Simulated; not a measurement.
The numbers below are computed, except where a source is named.
U67+, configuration [Ar] 3d7.

Level of theory: non-relativistic Kohn-Sham, PBE, spin-polarised, spherical densities, point nucleus; open shells are filled with parallel spins first (spin-orbit coupling, left out, can overturn this in heavy ions); relativity is left out, which matters for an element this heavy (a radial shooting solver on a logarithmic mesh with Libxc functionals).

Energy parts (hartree):
part                       energy
total                 -21269.0885
kinetic                21267.7076
electron-nucleus      -45099.3514
Hartree                 2820.2203
exchange-correlation    -257.6651

Orbitals (lengths in bohr, moments of r in powers of bohr):
orbital	occ.	eigenvalue (hartree)	<r^2>	<r>
1s up	1	-3862.597	0.0003608	0.01643
1s down	1	-3862.586	0.0003608	0.01643
2s up	1	-806.9178	0.005487	0.06848
2s down	1	-806.1600	0.005483	0.06845
2p up	3	-787.2176	0.004026	0.05774
2p down	3	-786.6707	0.004021	0.05770
3s up	1	-312.8132	0.03078	0.1646
3s down	1	-312.2003	0.03084	0.1648
3p up	3	-304.0810	0.02783	0.1554
3p down	3	-303.4023	0.02789	0.1556
3d up	5	-288.8222	0.02068	0.1339
3d down	2	-287.9092	0.02074	0.1341

The highest occupied level is 3d down at -7834.4 eV. The spin density at the nucleus is -13.65 e/bohr^3 (1s -2.81, 2s -35.75, 3s 24.91). The density falls to 0.001 e/bohr^3 at r = 0.51 bohr.

The run behind this took 0.1 s of wall time on one thread (processor not recorded).
